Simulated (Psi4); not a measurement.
C2H9ClInN (SMILES N.[CH3][In]([CH3])[Cl]), singlet, at a GFN2-xTB geometry (such geometries of metal compounds can be far from the true shape) (core potentials on In); PBE/def2-SVPD in Psi4.

Psi4 was given this input:
```
memory 2 GB

molecule mol {
0 1
In   -0.268188    0.072014    0.214094
Cl    2.014632    0.522394   -0.074190
C    -0.592461   -1.567660    1.685221
H    -1.501637   -2.115201    1.451846
H    -0.669919   -1.161844    2.691483
H     0.263718   -2.236947    1.639312
C    -1.526288    1.712769   -0.611873
H    -1.679571    2.484751    0.138958
H    -2.492072    1.330362   -0.930807
H    -1.001833    2.145405   -1.460954
N    -0.159882   -1.319127   -1.831240
H    -0.759315   -1.058717   -2.607812
H    -0.236457   -2.320377   -1.682931
H     0.801230   -1.113571   -2.089874
}

set {
  basis def2-svpd
  reference rks
}

energy('pbe')
print_variables()
```

Problem. Predict the main parts of the log of this Psi4 run.

Solution. 
```
   => Loading Basis Set <=

    Name: DEF2-SVPD
    Role: ORBITAL
    Keyword: BASIS

    !!!  WARNING: ECP capability is in beta. Please check occupations closely.  !!!

         ---------------------------------------------------------
                                   SCF
               by Justin Turney, Rob Parrish, Andy Simmonett
                          and Daniel G. A. Smith
                              RKS Reference
         ---------------------------------------------------------

  ==> Geometry <==

    Molecular point group: c1
    Full point group: C1

    Geometry (in Angstrom), charge = 0, multiplicity = 1:

       Center              X                  Y                   Z               Mass
    ------------   -----------------  -----------------  -----------------  -----------------
         IN          -0.291732044849     0.042900055743     0.181750186461   114.903878776000
         CL           1.991087955151     0.493280055743    -0.106533813539    34.968852682000
         C           -0.616005044849    -1.596773944257     1.652877186461    12.000000000000
         H           -1.525181044849    -2.144314944257     1.419502186461     1.007825032230
         H           -0.693463044849    -1.190957944257     2.659139186461     1.007825032230
         H            0.240173955151    -2.266060944257     1.606968186461     1.007825032230
         C           -1.549832044849     1.683655055743    -0.644216813539    12.000000000000
         H           -1.703115044849     2.455637055743     0.106614186461     1.007825032230
         H           -2.515616044849     1.301248055743    -0.963150813539     1.007825032230
         H           -1.025377044849     2.116291055743    -1.493297813539     1.007825032230
         N           -0.183426044849    -1.348240944257    -1.863583813539    14.003074004430
         H           -0.782859044849    -1.087830944257    -2.640155813539     1.007825032230
         H           -0.260001044849    -2.349490944257    -1.715274813539     1.007825032230
         H            0.777685955151    -1.142684944257    -2.122217813539     1.007825032230

  Running in c1 symmetry.

  Rotational constants: A =      0.06819  B =      0.05451  C =      0.04987 [cm^-1]
  Rotational constants: A =   2044.28110  B =   1634.08938  C =   1494.98588 [MHz]
  Nuclear repulsion =  341.453297314000906

  Charge       = 0
  Multiplicity = 1
  Electrons    = 66
  Nalpha       = 33
  Nbeta        = 33

  ==> Algorithm <==

[...]
   @DF-RKS iter   5:  -786.17500996009812   -3.05458e-02   1.55758e-04 ADIIS/DIIS
   @DF-RKS iter   6:  -786.17533709627071   -3.27136e-04   5.19535e-05 DIIS
   @DF-RKS iter   7:  -786.17538001520882   -4.29189e-05   2.06890e-05 DIIS
   @DF-RKS iter   8:  -786.17538864613653   -8.63093e-06   6.73740e-06 DIIS
   @DF-RKS iter   9:  -786.17538955163104   -9.05495e-07   2.46440e-06 DIIS
   @DF-RKS iter  10:  -786.17538967565690   -1.24026e-07   4.84976e-07 DIIS
  Energy and wave function converged.

  ==> Post-Iterations <==

   Electrons on quadrature grid:
      Ntotal   =   65.9999503001 ; deviation = -4.970e-05

    Orbital Energies [Eh]
    ---------------------

    Doubly Occupied:

[...]
    Virtual:

[...]
    Final Occupation by Irrep:
              A
    DOCC [    33 ]
    NA   [    33 ]
    NB   [    33 ]

  @DF-RKS Final Energy:  -786.17538967565690

   => Energetics <=

    Nuclear Repulsion Energy =            341.4532973140009062
    One-Electron Energy =               -1833.7366259638747579
    Two-Electron Energy =                 771.7632520892643697
    DFT Exchange-Correlation Energy =     -65.6553131150473206
    Empirical Dispersion Energy =           0.0000000000000000
    VV10 Nonlocal Energy =                  0.0000000000000000
    Total Energy =                       -786.1753896756569020

Computation Completed

Properties will be evaluated at   0.000000,   0.000000,   0.000000 [a0]

Properties computed using the SCF density matrix

 Multipole Moments:

 ------------------------------------------------------------------------------------
     Multipole            Electronic (a.u.)      Nuclear  (a.u.)        Total (a.u.)
 ------------------------------------------------------------------------------------

 L = 1.  Multiply by 2.5417464519 to convert [e a0] to [Debye]
 Dipole X            :        -12.4394087           11.2540089           -1.1853998
 Dipole Y            :          6.3343222           -7.4415569           -1.1072347
 Dipole Z            :         14.2606410          -15.3621859           -1.1015449
 Magnitude           :                                                    1.9607505

 ------------------------------------------------------------------------------------

  Variable Map:
  ----------------------------------------------------------------------------
[...]
  Array Variable Map:
  ----------------------------------------------------------------------------
[...]
[...]
```
